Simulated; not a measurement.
The numbers below are computed, except where a source is named.
Ionisation ladder of palladium, from Pd to Pd21+. Each ion is in the ground configuration listed by NIST, and IE = E(next ion) - E(this ion). Level of theory: Dirac Kohn-Sham, relativistic LDA (MacDonald-Vosko exchange, VWN5 correlation), spin-unpolarised, spherical densities, finite nucleus; open shells fill j = l - 1/2 first; Fermi nuclear charge, rms radius 4.5318 fm (a radial shooting solver on a logarithmic mesh with Libxc functionals).

Pd: configuration [Kr] 4d10; E (hartree) -5035.70146; IE, Delta-SCF (eV) 9.206; -e(HOMO) (eV) 4.145; HOMO 4d5/2; <r> HOMO (bohr) 1.61; IE, NIST (eV) 8.337; kind exp.; error (eV) +0.869
Pd+: configuration [Kr] 4d9; E (hartree) -5035.36314; IE, Delta-SCF (eV) 20.866; -e(HOMO) (eV) 14.688; HOMO 4d5/2; <r> HOMO (bohr) 1.47; IE, NIST (eV) 19.4; kind semi-emp.; error (eV) +1.436
Pd2+: configuration [Kr] 4d8; E (hartree) -5034.59632; IE, Delta-SCF (eV) 34.344; -e(HOMO) (eV) 27.341; HOMO 4d5/2; <r> HOMO (bohr) 1.38; IE, NIST (eV) 32.930; kind semi-emp.; error (eV) +1.414
Pd3+: configuration [Kr] 4d7; E (hartree) -5033.33418; IE, Delta-SCF (eV) 49.263; -e(HOMO) (eV) 41.586; HOMO 4d5/2; <r> HOMO (bohr) 1.31; IE, NIST (eV) 46; kind theory; error (eV) +3.263
Pd4+: configuration [Kr] 4d6; E (hartree) -5031.52380; IE, Delta-SCF (eV) 65.399; -e(HOMO) (eV) 57.142; HOMO 4d5/2; <r> HOMO (bohr) 1.26; IE, NIST (eV) 61; kind theory; error (eV) +4.399
Pd5+: configuration [Kr] 4d5; E (hartree) -5029.12041; IE, Delta-SCF (eV) 82.606; -e(HOMO) (eV) 73.834; HOMO 4d5/2; <r> HOMO (bohr) 1.21; IE, NIST (eV) 84; kind theory; error (eV) -1.494
Pd6+: configuration [Kr] 4d4; E (hartree) -5026.08469; IE, Delta-SCF (eV) 101.57; -e(HOMO) (eV) 92.275; HOMO 4d3/2; <r> HOMO (bohr) 1.16; IE, NIST (eV) 101; kind theory; error (eV) +0.6
Pd7+: configuration [Kr] 4d3; E (hartree) -5022.35203; IE, Delta-SCF (eV) 120.75; -e(HOMO) (eV) 111.02; HOMO 4d3/2; <r> HOMO (bohr) 1.12; IE, NIST (eV) 120; kind theory; error (eV) +0.7
Pd8+: configuration [Kr] 4d2; E (hartree) -5017.91463; IE, Delta-SCF (eV) 140.76; -e(HOMO) (eV) 130.62; HOMO 4d3/2; <r> HOMO (bohr) 1.09; IE, NIST (eV) 141; kind theory; error (eV) -0.2
Pd9+: configuration [Kr] 4d1; E (hartree) -5012.74180; IE, Delta-SCF (eV) 161.56; -e(HOMO) (eV) 151.03; HOMO 4d3/2; <r> HOMO (bohr) 1.06; IE, NIST (eV) 160; kind theory; error (eV) +1.7
Pd10+: configuration [Kr]; E (hartree) -5006.80466; IE, Delta-SCF (eV) 238.70; -e(HOMO) (eV) 226.89; HOMO 4p3/2; <r> HOMO (bohr) 0.942; IE, NIST (eV) 238.6; kind semi-emp.; error (eV) +0.1
Pd11+: configuration [Ar] 3d10 4s2 4p5; E (hartree) -4998.03256; IE, Delta-SCF (eV) 262.67; -e(HOMO) (eV) 250.60; HOMO 4p3/2; <r> HOMO (bohr) 0.927; IE, NIST (eV) 260; kind theory; error (eV) +2.7
Pd12+: configuration [Ar] 3d10 4s2 4p4; E (hartree) -4988.37956; IE, Delta-SCF (eV) 287.13; -e(HOMO) (eV) 274.82; HOMO 4p3/2; <r> HOMO (bohr) 0.912; IE, NIST (eV) 286; kind theory; error (eV) +1.1
Pd13+: configuration [Ar] 3d10 4s2 4p3; E (hartree) -4977.82786; IE, Delta-SCF (eV) 312.02; -e(HOMO) (eV) 299.50; HOMO 4p3/2; <r> HOMO (bohr) 0.899; IE, NIST (eV) 311; kind theory; error (eV) +1.0
Pd14+: configuration [Ar] 3d10 4s2 4p2; E (hartree) -4966.36123; IE, Delta-SCF (eV) 344.20; -e(HOMO) (eV) 331.25; HOMO 4p1/2; <r> HOMO (bohr) 0.869; IE, NIST (eV) 342; kind theory; error (eV) +2.2
Pd15+: configuration [Ar] 3d10 4s2 4p1; E (hartree) -4953.71200; IE, Delta-SCF (eV) 370.31; -e(HOMO) (eV) 357.21; HOMO 4p1/2; <r> HOMO (bohr) 0.856; IE, NIST (eV) 369.1; kind semi-emp.; error (eV) +1.2
Pd16+: configuration [Ar] 3d10 4s2; E (hartree) -4940.10344; IE, Delta-SCF (eV) 432.50; -e(HOMO) (eV) 419.04; HOMO 4s1/2; <r> HOMO (bohr) 0.824; IE, NIST (eV) 427; kind theory; error (eV) +5.5
Pd17+: configuration [Ar] 3d10 4s1; E (hartree) -4924.20918; IE, Delta-SCF (eV) 459.03; -e(HOMO) (eV) 445.93; HOMO 4s1/2; <r> HOMO (bohr) 0.814; IE, NIST (eV) 457.5; kind semi-emp.; error (eV) +1.5
Pd18+: configuration [Ar] 3d10; E (hartree) -4907.34014; IE, Delta-SCF (eV) 810.64; -e(HOMO) (eV) 779.90; HOMO 3d5/2; <r> HOMO (bohr) 0.349; IE, NIST (eV) 810; kind theory; error (eV) +0.6
Pd19+: configuration [Ar] 3d9; E (hartree) -4877.54968; IE, Delta-SCF (eV) 873.21; -e(HOMO) (eV) 841.65; HOMO 3d5/2; <r> HOMO (bohr) 0.343; IE, NIST (eV) 869; kind theory; error (eV) +4.2
Pd20+: configuration [Ar] 3d8; E (hartree) -4845.45989; IE, Delta-SCF (eV) 937.39; -e(HOMO) (eV) 905.03; HOMO 3d5/2; <r> HOMO (bohr) 0.337; IE, NIST (eV) 933; kind theory; error (eV) +4.4
Pd21+: configuration [Ar] 3d7; E (hartree) -4811.01144; IE, Delta-SCF (eV) 1003.2; -e(HOMO) (eV) 970.01; HOMO 3d5/2; <r> HOMO (bohr) 0.332; IE, NIST (eV) 1000; kind theory; error (eV) +3.2

Reference values: NIST Atomic Spectra Database (exp. = measured, semi-emp. = semi-empirical, theory = theoretical value adopted there). Errors are taken from the NIST values before rounding. The ionisation energy per charge of the ion left behind rises most, in proportion, at Pd18+ ([Ar] 3d10), from 25.502 to 42.665 eV. Against the entries that are not theoretical the mean signed error is +3.8 % and the largest +10.4 %. Spin polarisation and multiplet splitting are left out, so open shells lie too high by an amount that depends on their filling.

Beside tabulated values, note that spin-unpolarised runs miss the spin-polarisation part of the exchange energy of open shells.

Time and hardware: 23 timed runs behind this needed 0.08 to 0.13 s of wall time each (median 0.1 s), on one thread (processor not recorded).
